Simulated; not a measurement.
A set of 12 reactions (substitution), with CCSD(T)/CBS values in kJ/mol:

| reaction | ΔE |
| --- | --- |
| `CC(C)Cl` + `[OH][Ga]([Br])[O][SiH3]` → `CC(C)[O][Ga]([Br])[O][SiH3]` + HCl | 21.7 |
| `COC(=O)OC` + `[OH][MgH]` → `C[O][MgH]` + `COC(=O)O` | 16.3 |
| `[CH3][GeH2][C]#N` + `C[Si](O)(O)F` → `CO[Si](C)(O)F` + `N#[C][GeH3]` | 95.9 |
| `CON` + `[OH][Sb]([F])[F]` → `C[O][Sb]([F])[F]` + `NO` | 12.6 |
| `[CH3][GeH]([NH2])[OH]` + `[NH2][In]([NH2])[OH]` → `C[O][In]([NH2])[NH2]` + `[NH2][GeH2][OH]` | 111.6 |
| `O=CCS` + `OCF` → `O=CCOCF` + H₂S | 29.8 |
| `B[CH2][Zn][CH3]` + H–F → `[CH3][Zn][CH2]F` + BH₃ | 182.2 |
| `CC(=N)C(N)F` + H₂S → `NC(F)S` + `CC=N` | 47.7 |
| `C[O][Cd][F]` + `F[SiH2]N[SiH3]` → `CN([SiH3])[SiH2]F` + `[OH][Cd][F]` | -26.4 |
| `C#CCOCF` + `[AlH2][SH]` → `FC[S][AlH2]` + `C#CCO` | 7.4 |
| `C=CC(C)=S` + CH₃NH₂ → `CNC(C)=S` + `C=C` | -36.6 |
| `C=CN=O` + `N=C[SeH]` → `C=C/N=C\[SeH]` + `N=O` | 24.4 |

Isolated molecules relaxed with PBE0-D4/def2-TZVP; ΔE leaves out vibrations. CBS: MP2 limit from def2 TZ/QZ plus the TZ coupled-cluster correction, frozen cores. This one scheme is used for every species. DFT in def2-TZVPP. Elements past krypton have def2 core potentials. For Br, Cd, Ga, Ge, In, Mg, Sb, Se outer-core shells are correlated without core-valence functions, which leaves a few kJ/mol of doubt a bond. Scalar relativity is left out up to krypton. Each species was taken in one conformer, which may not be the lowest. Close contacts that the SMILES don't draw, and that count in the energies: Al···F 2.00 Å in `FC[S][AlH2]`.

Problem. Give the mean, mean absolute and largest difference (level minus CCSD(T)/CBS, kJ/mol) for: r2SCAN-D4, PBE0-D4, ωB97X-V, ωB97M-V, B2PLYP, PBE, r2SCAN, HF/def2-TZVPP, MP2/def2-TZVPP, SCS-MP2/def2-TZVPP, CCSD(T)/def2-TZVPP, MP2/def2-QZVPP, MP2/CBS(def2), CCSD/CBS(def2). (Estimate.)

Solution. The calculation gave: 
```
             level  mean  mean absolute  largest
         r2SCAN-D4  -0.9            4.9    -11.2
           PBE0-D4  -1.1            4.0     -9.3
           ωB97X-V  -3.5            6.4    -21.4
           ωB97M-V  -1.9            3.8    -11.7
            B2PLYP  -1.0            5.7    -13.8
               PBE  -1.0            7.5    -11.1
            r2SCAN  -0.6            5.4    -11.0
     HF/def2-TZVPP  -3.9           14.3    -40.3
    MP2/def2-TZVPP   2.3            3.3     10.7
SCS-MP2/def2-TZVPP  -0.5            2.1     -6.5
CCSD(T)/def2-TZVPP  -0.4            2.6      5.8
    MP2/def2-QZVPP   2.4            4.0     12.0
     MP2/CBS(def2)   2.7            4.9     13.0
    CCSD/CBS(def2)  -0.5            1.5     -5.4
```

The largest T1 diagnostic in the set is 0.018, for `C[O][Cd][F]` (customary mark 0.02).

CCSD(T)/CBS is a level of theory with its own doubt, and the functionals carry their triple-zeta basis error, so these figures describe this set and don't rank the functionals.

Wall times of runs on species here (2 to 18 atoms): PBE0-D4/def2-TZVPP single point (47 runs), 0.15 to 11 s each on 2 to 4 threads, plus one NVIDIA H100 GPU for 2 of the runs; wB97X-V/def2-TZVPP single point (47 runs), 0.4 to 25 s each on 2 to 4 threads, plus one NVIDIA H100 GPU for 2 of the runs; MP2/def2-QZVPP single point (32 runs), 3.9 to 57 s each on 2 to 4 threads, plus one NVIDIA H100 GPU for 3 of the runs; PBE0-D4/def2-TZVP vibrational analysis (36 runs), 1.2 s to 7.2 min each on 2 to 4 threads, plus one NVIDIA H100 GPU for 3 of the runs. They ran on various AMD EPYC, Arm Neoverse and Intel Xeon processors (where recorded). Some hosts and some GPUs were shared, so the times are rough. The program was a development build.
